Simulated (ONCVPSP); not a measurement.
# Pb (Z = 82): ONCV pseudisation with PBE, scalar-relativistic reference atom.

Pb (Z = 82), optimised norm-conserving Vanderbilt (ONCV), made with ONCVPSP 4.0.1 (PBE, scalar-relativistic). Core [Kr] 4d10 4f14, reference 5s2 5p6 5d10 6s1.5 6p2.5. Waves: 5s+6s: rc 1.50 bohr, ncon 5, nbas 9, qcut 8.9 1/bohr, 2 projectors; 5p+6p: rc 1.65 bohr, ncon 4, nbas 7, qcut 10.1 1/bohr, 2 projectors; 5d: rc 1.90 bohr, ncon 5, nbas 10, qcut 9.9 1/bohr, 1 projector; f scattering state at 0.07 Ha: rc 1.55 bohr, ncon 5, nbas 8, qcut 6.9 1/bohr, local. Local part: the f channel. Core correction: Teter function, fcfact 2.75, rcfact 1.4.

All-electron outer shells of the reference configuration (PBE, scalar-relativistic, ld1.x):

| shell | level (eV) | outermost node (bohr) | outermost maximum (bohr) |
| --- | --- | --- | --- |
| 4d | -403.02 | 0.19 | 0.39 |
| 5s | -145.09 | 0.45 | 0.79 |
| 4f | -133.82 | – | 0.35 |
| 5p | -86.76 | 0.49 | 0.88 |
| 5d | -22.04 | 0.52 | 1.07 |
| 6s | -12.61 | 1.01 | 1.95 |
| 6p | -3.87 | 1.18 | 2.63 |

Question: Is a potential produced?

Answer: No. ONCVPSP 4.0.1 stopped with "test_data: rc < rc(lloc) for l = 0. Not allowed.": the input breaks a rule of the program: no channel may have a smaller radius than the local channel.

The ONCVPSP run behind this lasted 0.01 s of wall time on one thread (processor not recorded).
